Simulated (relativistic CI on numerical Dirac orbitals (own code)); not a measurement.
# Inner-shell lines of Lu L

These numbers are calculated, not measured: Dirac-Coulomb-Breit CI, orbitals from a KLI potential per configuration, model QED (radiative potential, 1s self-energy scaled to tabulated hydrogen-like ionisation energies), valence Slater integrals scaled by 0.9 (own radial code, finite nucleus).

CI space (outside the closed core 1s2 2p6 3s2 3p6): 2s2.3d4, 2s.3d4.4p. Levels of other configurations are missing.

The table holds the strongest lines. The upper levels have an inner-shell vacancy. Auger decay, open to those above the ionisation limit, is not computed, and radiative decays to configurations outside the model are missing too. Absolute energies can be off by a few tenths of a per cent, and at this charge the scaling can make term splittings too narrow, so close lines can change order. LS names give the leading component, which can be well under half, for lower levels too. Brackets number the levels in order of energy.

```tsv
λ (Å)	Upper	Lower	A (s⁻¹)	gA (s⁻¹)
1.09511	2s.3d4.4p 3G°_5 [41]	2s2.3d4 3F_4 [3]	9.08e+13	9.99e+14
1.09503	2s.3d4.4p 5I°_6 [63]	2s2.3d4 3H_5 [10]	7.65e+13	9.95e+14
1.09487	2s.3d4.4p 3I°_7 [65]	2s2.3d4 1I_6 [11]	9.21e+13	1.38e+15
1.09486	2s.3d4.4p 3G°_5 [94]	2s2.3d4 3F_4 [17]	8.86e+13	9.74e+14
1.09471	2s.3d4.4p 3H°_6 [141]	2s2.3d4 3G_5 [22]	7.39e+13	9.60e+14
1.09457	2s.3d4.4p 5F°_5 [134]	2s2.3d4 5D_4 [20]	7.84e+13	8.62e+14
1.09448	2s.3d4.4p 3I°_7 [143]	2s2.3d4 3H_6 [23]	9.17e+13	1.37e+15
1.09401	2s.3d4.4p 3G°_5 [268]	2s2.3d4 3F_4 [32]	9.07e+13	9.98e+14
1.08511	2s.3d4.4p 3H°_6 [204]	2s2.3d4 1I_6 [11]	8.82e+13	1.15e+15
1.085	2s.3d4.4p 3F°_4 [301]	2s2.3d4 3G_5 [22]	1.01e+14	9.05e+14
1.08495	2s.3d4.4p 3G°_5 [210]	2s2.3d4 1I_6 [11]	1.07e+14	1.18e+15
1.08482	2s.3d4.4p 3H°_6 [303]	2s2.3d4 3H_6 [23]	9.05e+13	1.18e+15
1.0846	2s.3d4.4p 3G°_5 [305]	2s2.3d4 3H_6 [23]	9.37e+13	1.03e+15
1.08429	2s.3d4.4p 3H°_5 [243]	2s2.3d4 3G_4 [14]	9.36e+13	1.03e+15
1.08412	2s.3d4.4p 3I°_7 [234]	2s2.3d4 1I_6 [11]	9.92e+13	1.49e+15
1.08399	2s.3d4.4p 3G°_5 [270]	2s2.3d4 3F_4 [17]	9.94e+13	1.09e+15
1.08394	2s.3d4.4p 3H°_6 [230]	2s2.3d4 3H_5 [10]	7.30e+13	9.50e+14
1.08375	2s.3d4.4p 5F°_5 [311]	2s2.3d4 5D_4 [20]	8.51e+13	9.36e+14
1.08368	2s.3d4.4p 3I°_7 [328]	2s2.3d4 3H_6 [23]	9.65e+13	1.45e+15
1.08347	2s.3d4.4p 3G°_5 [382]	2s2.3d4 3F_4 [32]	9.45e+13	1.04e+15
```

Time and hardware: the calculation behind this needed 0.94 s of wall time on one thread (processor not recorded).
